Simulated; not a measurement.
Consider the redistribution: `[AlH2][SiH2][SiH2]Cl` + `BNC=C` → `B[NH][AlH2]` + `C=C[SiH2][SiH2]Cl`.

Computed with an electronic-structure code on PBE0-D4/def2-TZVP structures; ΔE is electronic, products minus reactants. CCSD(T)/CBS adds triple-zeta CCSD(T) − MP2 to the extrapolated MP2 energy (def2 sets, frozen cores). DFT in def2-TZVPP. One conformer a species, not always the lowest. Close contacts that the SMILES don't draw, and that count in the energies: Cl···Al 2.53 Å in `[AlH2][SiH2][SiH2]Cl`.

```csv
level,ΔE (kJ/mol)
BLYP,-79.1
CCSD/def2-TZVPP,-87.7
```

(1) What does CCSD(T)/CBS give? (An estimate is asked.)

Largest T1 diagnostic among the species: 0.013.

Answers

(1) Computed: -83.6 kJ/mol. The listed levels differ from it by 4.5, -4.1 kJ/mol.

In def2-TZVPP, CCSD(T) changes the Hartree–Fock value by +28.4 kJ/mol (the triples alone add +5.2 kJ/mol) and MP2 changes it by +19.5 kJ/mol. From r2SCAN to r2SCAN0 (25 % exact exchange), in def2-TZVPP and without D4, ΔE moves by −3.2 kJ/mol.

CCSD(T)/CBS has its own doubt, a few kJ/mol and more with outer-core shells, so smaller differences from it don't rank the levels.

Wall-clock times of runs on species here (8 to 12 atoms): PBE0-D4/def2-TZVPP single point (4 runs), 1.3 to 5.5 s each; PBE0-D4/def2-TZVP vibrational analysis (4 runs), 48 s to 3.6 min each. They ran on 2 to 4 threads of various AMD EPYC and Arm Neoverse processors. The hosts were shared with other jobs. The program was a development build.
